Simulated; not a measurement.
# Nudged elastic band run: CH6AlNSi

Input:

```yaml
crystal:
  periodic: [false, false, false]
  atoms:
    - { symbol: Al, position_ang: [-1.127575, 2.094877, -0.731444] }
    - { symbol: "N", position_ang: [-0.373424, 0.763352, 0.279804] }
    - { symbol: C, position_ang: [0.132335, -0.275248, -0.265028] }
    - { symbol: Si, position_ang: [0.89587, -1.610844, 0.867756] }
    - { symbol: H, position_ang: [-1.131042, 1.921619, -2.316741] }
    - { symbol: H, position_ang: [-1.739498, 3.35198, 0.010613] }
    - { symbol: H, position_ang: [0.146564, -0.43387, -1.368295] }
    - { symbol: H, position_ang: [-0.152433, -2.113939, 1.791244] }
    - { symbol: H, position_ang: [1.438877, -2.749904, 0.075722] }
    - { symbol: H, position_ang: [1.993328, -0.999322, 1.659268] }
basis:
  gaussian: { orbitals: "6-31G*" }
hamiltonian:
  xc: r2scanh
  dispersion: d4
neb:
  order_check: false
  images: 7
  f_tol: 0.03
  max_iterations: 60
  final_atoms:
    - { symbol: Al, position_ang: [-1.21747626, 1.43212244, -0.85889381] }
    - { symbol: "N", position_ang: [0.61717646, 1.07200857, -0.34739495] }
    - { symbol: C, position_ang: [-0.08073903, 0.02409876, -0.0314528] }
    - { symbol: Si, position_ang: [0.54680922, -1.55416026, 0.77368917] }
    - { symbol: H, position_ang: [-1.49916145, 1.32665806, -2.41829143] }
    - { symbol: H, position_ang: [-1.99188562, 2.41738783, 0.11649713] }
    - { symbol: H, position_ang: [1.62696101, 1.1412138, -0.18081527] }
    - { symbol: H, position_ang: [-0.1765491, -1.73590803, 2.05713452] }
    - { symbol: H, position_ang: [0.2419997, -2.6898104, -0.13236692] }
    - { symbol: H, position_ang: [2.01586706, -1.48490977, 1.02479334] }
  initial_path:
    images:
      - { positions_ang: [[-1.127575, 2.094877, -0.731444], [-0.373424, 0.763352, 0.279804], [0.132335, -0.275248, -0.265028], [0.89587, -1.610844, 0.867756], [-1.131042, 1.921619, -2.316741], [-1.739498, 3.35198, 0.010613], [0.146564, -0.43387, -1.368295], [-0.152433, -2.113939, 1.791244], [1.438877, -2.749904, 0.075722], [1.993328, -0.999322, 1.659268]] }
      - { positions_ang: [[-1.13306646, 2.07703726, -0.78021453], [-0.37725355, 0.74409805, 0.23269507], [0.10527918, -0.30379855, -0.31164617], [0.89821251, -1.62612551, 0.8043508], [-1.18474217, 1.91507366, -2.37127678], [-1.73693427, 3.36605452, -0.04675976], [0.26155769, -0.31817364, -0.86204246], [-0.14114333, -2.11728621, 1.745995], [1.39490724, -2.76139055, 0.01419677], [1.99618516, -1.02678803, 1.57760105]] }
      - { positions_ang: [[-1.13855792, 2.05919753, -0.82898506], [-0.3810831, 0.72484409, 0.18558615], [0.07822336, -0.3323491, -0.35826434], [0.90055502, -1.64140702, 0.7409456], [-1.23844235, 1.90852831, -2.42581255], [-1.73437053, 3.38012903, -0.10413251], [0.37655138, -0.20247729, -0.35578992], [-0.12985367, -2.12063341, 1.700746], [1.35093749, -2.77287709, -0.04732845], [1.99904232, -1.05425405, 1.49593409]] }
      - { positions_ang: [[-1.14404939, 2.04135779, -0.87775559], [-0.38491264, 0.70559014, 0.13847722], [0.05116754, -0.36089966, -0.40488251], [0.90289753, -1.65668853, 0.6775404], [-1.29214252, 1.90198297, -2.48034833], [-1.7318068, 3.39420355, -0.16150527], [0.49154507, -0.08678093, 0.15046262], [-0.118564, -2.12398062, 1.655497], [1.30696773, -2.78436364, -0.10885368], [2.00189949, -1.08172008, 1.41426714]] }
      - { positions_ang: [[-1.14954085, 2.02351806, -0.92652613], [-0.38874219, 0.68633619, 0.0913683], [0.02411172, -0.38945021, -0.45150068], [0.90524004, -1.67197005, 0.6141352], [-1.3458427, 1.89543763, -2.53488411], [-1.72924307, 3.40827807, -0.21887803], [0.60653876, 0.02891542, 0.65671516], [-0.10727433, -2.12732782, 1.610248], [1.26299797, -2.79585019, -0.1703789], [2.00475665, -1.1091861, 1.33260018]] }
      - { positions_ang: [[-1.1665247, 1.87566915, -0.90961805], [-0.13726253, 0.78275428, -0.01832251], [-0.00210096, -0.28606297, -0.34648871], [0.81563233, -1.6425176, 0.65402369], [-1.38417238, 1.75324274, -2.50573594], [-1.7949037, 3.16055551, -0.13503424], [0.86164432, 0.30699002, 0.44733255], [-0.12459303, -2.02947287, 1.72196963], [1.00774841, -2.76934024, -0.16087591], [2.00753425, -1.20311702, 1.25564847]] }
      - { positions_ang: [[-1.18350856, 1.72782025, -0.89270997], [0.11421713, 0.87917238, -0.12801332], [-0.02831365, -0.18267572, -0.24147674], [0.72602463, -1.61306515, 0.69391219], [-1.42250207, 1.61104784, -2.47658777], [-1.86056434, 2.91283295, -0.05119045], [1.11674988, 0.58506461, 0.23794995], [-0.14191172, -1.93161793, 1.83369126], [0.75249884, -2.74283029, -0.15137291], [2.01031186, -1.29704794, 1.17869676]] }
      - { positions_ang: [[-1.20049241, 1.57997135, -0.87580189], [0.3656968, 0.97559047, -0.23770413], [-0.05452634, -0.07928848, -0.13646477], [0.63641693, -1.5836127, 0.73380068], [-1.46083176, 1.46885295, -2.4474396], [-1.92622498, 2.66511039, 0.03265334], [1.37185545, 0.86313921, 0.02856734], [-0.15923041, -1.83376298, 1.94541289], [0.49724927, -2.71632034, -0.14186991], [2.01308946, -1.39097885, 1.10174505]] }
      - { positions_ang: [[-1.21747626, 1.43212244, -0.85889381], [0.61717646, 1.07200857, -0.34739495], [-0.08073903, 0.02409876, -0.0314528], [0.54680922, -1.55416026, 0.77368917], [-1.49916145, 1.32665806, -2.41829143], [-1.99188562, 2.41738783, 0.11649713], [1.62696101, 1.1412138, -0.18081527], [-0.1765491, -1.73590803, 2.05713452], [0.2419997, -2.6898104, -0.13236692], [2.01586706, -1.48490977, 1.02479334]] }
```

Command:

```bash
$ dft run input.yaml --threads 2 --pin off --max-ram 3072MiB --backend cpu --events-out ev --progress --plain --runs-dir out
```

Output, in part (warnings, iteration lines):

```
NEB end point (image 0): max|allowed force component| = 1.105e-2 eV/Å (the criterion of neb.relax_end_points is 1.000e-2)
NEB end point (image 8): max|allowed force component| = 1.576e-2 eV/Å (the criterion of neb.relax_end_points is 1.000e-2)
NEB iter   1: max|band force component| = 4.774e2 eV/Å  barrier→ = 83.6681 eV  barrier← = 83.6903 eV  Δτ_max = 0.1947 Å  (277 SCF iters)
NEB iter   2: max|band force component| = 2.007e2 eV/Å  barrier→ = 39.3926 eV  barrier← = 39.4147 eV  Δτ_max = 0.2000 Å  (228 SCF iters)
NEB iter   3: max|band force component| = 9.964e1 eV/Å  barrier→ = 21.2753 eV  barrier← = 21.2975 eV  Δτ_max = 0.2000 Å  (215 SCF iters)
NEB iter   4: max|band force component| = 5.167e1 eV/Å  barrier→ = 10.3395 eV  barrier← = 10.3616 eV  Δτ_max = 0.2000 Å  (215 SCF iters)
NEB iter   5: max|band force component| = 2.562e1 eV/Å  barrier→ = 4.6953 eV  barrier← = 4.7174 eV  Δτ_max = 0.2000 Å  (206 SCF iters)
NEB iter   6: max|band force component| = 1.294e1 eV/Å  barrier→ = 3.5905 eV  barrier← = 3.6126 eV  Δτ_max = 0.2000 Å  (200 SCF iters)
NEB iter   7: max|band force component| = 5.213e0 eV/Å  barrier→ = 3.2822 eV  barrier← = 3.3044 eV  Δτ_max = 0.1041 Å  (199 SCF iters)
NEB iter   8: max|band force component| = 3.547e0 eV/Å  barrier→ = 3.0338 eV  barrier← = 3.0559 eV  Δτ_max = 0.0510 Å  (195 SCF iters)
NEB iter   9: max|band force component| = 2.367e0 eV/Å  barrier→ = 2.9694 eV  barrier← = 2.9915 eV  Δτ_max = 0.0509 Å  (191 SCF iters)
NEB iter  10: max|band force component| = 1.930e0 eV/Å  barrier→ = 2.9995 eV  barrier← = 3.0216 eV  Δτ_max = 0.1017 Å  (193 SCF iters)
NEB iter  11: max|band force component| = 1.417e0 eV/Å  barrier→ = 2.9679 eV  barrier← = 2.9900 eV  Δτ_max = 0.2000 Å  (196 SCF iters)
NEB iter  12: max|band force component| = 9.020e-1 eV/Å  barrier→ = 3.0682 eV  barrier← = 3.0903 eV  Δτ_max = 0.2000 Å  (198 SCF iters)
NEB iter  13: max|band force component| = 8.636e-1 eV/Å  barrier→ = 3.0335 eV  barrier← = 3.0556 eV  Δτ_max = 0.2000 Å  (200 SCF iters)
NEB iter  14: max|band force component| = 7.086e-1 eV/Å  barrier→ = 3.0579 eV  barrier← = 3.0800 eV  Δτ_max = 0.2000 Å  (197 SCF iters)
NEB iter  15: max|band force component| = 1.215e0 eV/Å  barrier→ = 3.4567 eV  barrier← = 3.4788 eV  Δτ_max = 0.1994 Å  (196 SCF iters)
NEB iter  16: max|band force component| = 1.189e0 eV/Å  barrier→ = 3.8669 eV  barrier← = 3.8890 eV  Δτ_max = 0.2000 Å  (193 SCF iters)
NEB iter  17: max|band force component| = 1.436e0 eV/Å  barrier→ = 4.0540 eV  barrier← = 4.0761 eV  Δτ_max = 0.2000 Å  (194 SCF iters)
NEB iter  18: max|band force component| = 1.436e0 eV/Å  barrier→ = 4.3011 eV  barrier← = 4.3232 eV  Δτ_max = 0.2000 Å  (194 SCF iters)
NEB iter  19: max|band force component| = 2.178e0 eV/Å  barrier→ = 4.5235 eV  barrier← = 4.5457 eV  Δτ_max = 0.1039 Å  (194 SCF iters)
NEB iter  20: max|band force component| = 2.919e0 eV/Å  barrier→ = 4.2978 eV  barrier← = 4.3199 eV  Δτ_max = 0.1001 Å  (195 SCF iters)
NEB iter  21: max|band force component| = 2.302e0 eV/Å  barrier→ = 4.0561 eV  barrier← = 4.0783 eV  Δτ_max = 0.2000 Å  (191 SCF iters)
NEB iter  22: max|band force component| = 2.325e0 eV/Å  barrier→ = 3.4414 eV  barrier← = 3.4636 eV  Δτ_max = 0.2000 Å  (195 SCF iters)
NEB iter  23: max|band force component| = 2.654e0 eV/Å  barrier→ = 3.1515 eV  barrier← = 3.1736 eV  Δτ_max = 0.1812 Å  (194 SCF iters)
NEB iter  24: max|band force component| = 2.788e0 eV/Å  barrier→ = 2.8470 eV  barrier← = 2.8691 eV  Δτ_max = 0.2000 Å  (180 SCF iters)
NEB iter  25: max|band force component| = 2.147e0 eV/Å  barrier→ = 2.6603 eV  barrier← = 2.6824 eV  Δτ_max = 0.2000 Å  (186 SCF iters)
NEB iter  26: max|band force component| = 1.479e0 eV/Å  barrier→ = 2.8595 eV  barrier← = 2.8816 eV  Δτ_max = 0.2000 Å  (187 SCF iters)
NEB iter  27: max|band force component| = 1.620e0 eV/Å  barrier→ = 3.4536 eV  barrier← = 3.4757 eV  Δτ_max = 0.1005 Å  (190 SCF iters)
NEB iter  28: max|band force component| = 1.883e0 eV/Å  barrier→ = 3.6271 eV  barrier← = 3.6492 eV  Δτ_max = 0.1019 Å  (191 SCF iters)
NEB iter  29: max|band force component| = 2.018e0 eV/Å  barrier→ = 3.7275 eV  barrier← = 3.7496 eV  Δτ_max = 0.0972 Å  (195 SCF iters)
NEB iter  30: max|band force component| = 3.509e0 eV/Å  barrier→ = 3.7638 eV  barrier← = 3.7859 eV  Δτ_max = 0.0496 Å  (187 SCF iters)
NEB iter  31: max|band force component| = 2.835e0 eV/Å  barrier→ = 3.7739 eV  barrier← = 3.7960 eV  Δτ_max = 0.0482 Å  (179 SCF iters)
NEB iter  32: max|band force component| = 1.721e0 eV/Å  barrier→ = 3.7592 eV  barrier← = 3.7813 eV  Δτ_max = 0.1018 Å  (180 SCF iters)
NEB iter  33: max|band force component| = 2.096e0 eV/Å  barrier→ = 3.7418 eV  barrier← = 3.7639 eV  Δτ_max = 0.1967 Å  (184 SCF iters)
NEB iter  34: max|band force component| = 1.313e0 eV/Å  barrier→ = 3.1499 eV  barrier← = 3.1721 eV  Δτ_max = 0.2000 Å  (185 SCF iters)
NEB iter  35: max|band force component| = 1.090e0 eV/Å  barrier→ = 3.0306 eV  barrier← = 3.0527 eV  Δτ_max = 0.1979 Å  (190 SCF iters)
NEB iter  36: max|band force component| = 9.048e-1 eV/Å  barrier→ = 2.8883 eV  barrier← = 2.9104 eV  Δτ_max = 0.1976 Å  (191 SCF iters)
NEB iter  37: max|band force component| = 7.426e-1 eV/Å  barrier→ = 2.7794 eV  barrier← = 2.8015 eV  Δτ_max = 0.1977 Å  (187 SCF iters)
NEB iter  38: max|band force component| = 7.373e-1 eV/Å  barrier→ = 2.4978 eV  barrier← = 2.5200 eV  Δτ_max = 0.1996 Å  (189 SCF iters)
NEB iter  39: max|band force component| = 5.996e-1 eV/Å  barrier→ = 2.2916 eV  barrier← = 2.3137 eV  Δτ_max = 0.1986 Å  (187 SCF iters)
NEB iter  40: max|band force component| = 5.936e-1 eV/Å  barrier→ = 2.0692 eV  barrier← = 2.0914 eV  Δτ_max = 0.0999 Å  (189 SCF iters)
NEB iter  41: max|band force component| = 3.351e-1 eV/Å  barrier→ = 1.9819 eV  barrier← = 2.0041 eV  CI = image 5  Δτ_max = 0.1994 Å  (183 SCF iters)
NEB iter  42: max|band force component| = 5.813e-1 eV/Å  barrier→ = 1.8753 eV  barrier← = 1.8974 eV  CI = image 5  Δτ_max = 0.1020 Å  (187 SCF iters)
NEB iter  43: max|band force component| = 8.862e-1 eV/Å  barrier→ = 1.8442 eV  barrier← = 1.8663 eV  CI = image 5  Δτ_max = 0.0499 Å  (190 SCF iters)
NEB iter  44: max|band force component| = 1.062e0 eV/Å  barrier→ = 1.8652 eV  barrier← = 1.8873 eV  CI = image 5  Δτ_max = 0.0498 Å  (173 SCF iters)
NEB iter  45: max|band force component| = 1.150e0 eV/Å  barrier→ = 1.8545 eV  barrier← = 1.8766 eV  CI = image 5  Δτ_max = 0.0992 Å  (169 SCF iters)
NEB iter  46: max|band force component| = 1.256e0 eV/Å  barrier→ = 1.8339 eV  barrier← = 1.8560 eV  CI = image 5  Δτ_max = 0.1996 Å  (177 SCF iters)
NEB iter  47: max|band force component| = 1.377e0 eV/Å  barrier→ = 1.7986 eV  barrier← = 1.8207 eV  CI = image 5  Δτ_max = 0.2000 Å  (187 SCF iters)
NEB iter  48: max|band force component| = 1.391e0 eV/Å  barrier→ = 1.7694 eV  barrier← = 1.7916 eV  CI = image 5  Δτ_max = 0.1992 Å  (187 SCF iters)
NEB iter  49: max|band force component| = 1.345e0 eV/Å  barrier→ = 1.7445 eV  barrier← = 1.7666 eV  CI = image 5  Δτ_max = 0.2000 Å  (177 SCF iters)
NEB iter  50: max|band force component| = 3.242e0 eV/Å  barrier→ = 2.2091 eV  barrier← = 2.2312 eV  CI = image 5  Δτ_max = 0.0999 Å  (188 SCF iters)
NEB iter  51: max|band force component| = 3.288e0 eV/Å  barrier→ = 2.2130 eV  barrier← = 2.2351 eV  CI = image 5  Δτ_max = 0.2000 Å  (193 SCF iters)
NEB iter  52: max|band force component| = 3.327e0 eV/Å  barrier→ = 2.2124 eV  barrier← = 2.2345 eV  CI = image 5  Δτ_max = 0.2000 Å  (191 SCF iters)
NEB iter  53: max|band force component| = 3.284e0 eV/Å  barrier→ = 2.2131 eV  barrier← = 2.2352 eV  CI = image 5  Δτ_max = 0.1993 Å  (185 SCF iters)
NEB iter  54: max|band force component| = 3.131e0 eV/Å  barrier→ = 2.2039 eV  barrier← = 2.2261 eV  CI = image 5  Δτ_max = 0.1990 Å  (187 SCF iters)
NEB iter  55: max|band force component| = 2.867e0 eV/Å  barrier→ = 2.1797 eV  barrier← = 2.2018 eV  CI = image 5  Δτ_max = 0.1993 Å  (185 SCF iters)
NEB iter  56: max|band force component| = 3.350e0 eV/Å  barrier→ = 2.4086 eV  barrier← = 2.4307 eV  CI = image 5  Δτ_max = 0.2000 Å  (185 SCF iters)
NEB iter  57: max|band force component| = 2.967e0 eV/Å  barrier→ = 2.3257 eV  barrier← = 2.3478 eV  CI = image 5  Δτ_max = 0.1992 Å  (187 SCF iters)
NEB iter  58: max|band force component| = 2.380e0 eV/Å  barrier→ = 2.1279 eV  barrier← = 2.1500 eV  CI = image 5  Δτ_max = 0.1988 Å  (187 SCF iters)
NEB iter  59: max|band force component| = 1.831e0 eV/Å  barrier→ = 1.9792 eV  barrier← = 2.0013 eV  CI = image 5  Δτ_max = 0.2000 Å  (193 SCF iters)
NEB iter  60: max|band force component| = 1.407e0 eV/Å  barrier→ = 1.8820 eV  barrier← = 1.9041 eV  CI = image 5  Δτ_max = 0.2000 Å  (189 SCF iters)
Error: NEB band did not converge after 60 iterations: max|band force component| = 1.41e0 eV/Å (threshold 3.0e-2); raise `neb.max_iterations` in a new run, which can start from the last band evaluated (`neb.initial_path`, with `crystal.atoms` and `neb.final_atoms` set to its first and last images), …
```

It did not converge within its limit. The band didn't meet its force threshold, so its energies are provisional: the largest band force was still 1.41 eV/Å, and over the last iterations the top moved between 1.88 and 2.13 eV. Neighbouring images lie up to 4.3 Å apart, so the band is torn or far too coarse. Inner images lie below an end point, which means an intermediate or an end that isn't the lowest structure nearby. The orbitals stay closed-shell, which can raise the energy where a bond breaks towards radicals; this wasn't checked here.

Final band (atoms are numbered from 1 in the order of the input):

```
image  path coordinate (Å)  energy (eV)  C3–H7 (Å)  Al1–C3 (Å)  N2–H7 (Å)
    0                 0.00         0.00       1.11        2.72       2.10
    1                 2.32        -0.32       1.11        2.98       2.06
    2                 4.64        -0.29       1.10        2.98       2.05
    3                 6.98        -0.40       1.11        3.02       2.05
    4                 9.31         0.07       1.11        2.95       2.03
    5                11.64         1.88       1.82        2.89       1.03
    6                15.97         1.25       1.98        2.89       1.03
    7                20.28        -0.01       2.05        1.99       1.03
    8                24.60        -0.02       2.05        1.99       1.03
```

The run took 10 min on 2 threads of Intel(R) Xeon(R) 6975P-C (Granite Rapids) (shared host), peak memory 0.22 GiB.
